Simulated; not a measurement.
Family: Si29H36 with surface Si-H replaced by Si-OCH3. All species are isolated molecules in the gas phase. Each species was relaxed from one start; no search for lower structures was made at this level.

These are PBE-D3(BJ)/def2-SVP run with values and carry that method's errors.

```json
[
 {"species": "0 of 12 monohydride sites (Si29H36 nanodot)", "HOMO–LUMO gap (eV)": "3.78", "HOMO (eV)": "-6.21"},
 {"species": "1 of 12 monohydride sites (Si29H35(OCH3)1 nanodot, groups spread as far apart as possible)", "HOMO–LUMO gap (eV)": "3.46", "HOMO (eV)": "[?]"},
 {"species": "2 of 12 monohydride sites (Si29H34(OCH3)2 nanodot, groups spread as far apart as possible)", "HOMO–LUMO gap (eV)": "[?]", "HOMO (eV)": "-5.80"},
 {"species": "4 of 12 monohydride sites (Si29H32(OCH3)4 nanodot, groups spread as far apart as possible)", "HOMO–LUMO gap (eV)": "3.24", "HOMO (eV)": "-5.73"}
]
```

Task: Complete the blanks.

Result: 
- 1 of 12 monohydride sites (Si29H35(OCH3)1 nanodot, groups spread as far apart as possible), HOMO (eV): -5.91
- 2 of 12 monohydride sites (Si29H34(OCH3)2 nanodot, groups spread as far apart as possible), HOMO–LUMO gap (eV): 3.28
